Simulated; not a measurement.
Reactions of C$_{2}$H$_{2}$ClFS, SMILES `FC(Cl)C=S`.

Calculated with an electronic-structure code (gas phase, PBE0-D4/def2-TZVP geometries, no zero-point term in ΔE). CCSD(T)/CBS adds triple-zeta CCSD(T) − MP2 to the extrapolated MP2 energy (def2 sets, frozen cores). This one scheme is used for every species, atoms too. Functionals use def2-TZVPP. Open shells (•) are unrestricted, without spin–orbit coupling. Spin–orbit coupling would lower the free atoms: a little for C, Cl, F, S. One conformer a species, not always the lowest.

```csv
reaction,ωB97X-V (kcal/mol),CCSD(T)/CBS(def2) (kcal/mol)
`FC(Cl)C=S` → 2 C• + Cl• + F• + 2 H• + S•,610.7,608.8
`FC(Cl)C=S` + `BO` → `BOC(F)Cl` + `C=S`,7.2,8.7
`FC(Cl)C=S` + CH₃OH → `COC=S` + `FCCl`,-5.1,-2.3
`FC(Cl)C=S` + trifluoromethane → `FC(Cl)C(F)(F)F` + `C=S`,4.4,5.4
`FC(Cl)C=S` + `O[SiH2]O` → `O[SiH2]OC=S` + `FCCl`,1.1,3.8
`FC(Cl)C=S` + `N[SiH3]` → `FC(C=S)N[SiH3]` + HCl,-5.3,-4.8
```

Largest T1 diagnostic: 0.017, for `COC=S`.

Wall-clock times of runs on species here: PBE0-D4/def2-TZVP vibrational analysis (13 runs), 1.5 s to 3 min each. They ran on 2 to 4 threads of various Arm Neoverse and Intel Xeon processors (where recorded). Some shared hosts; development build.
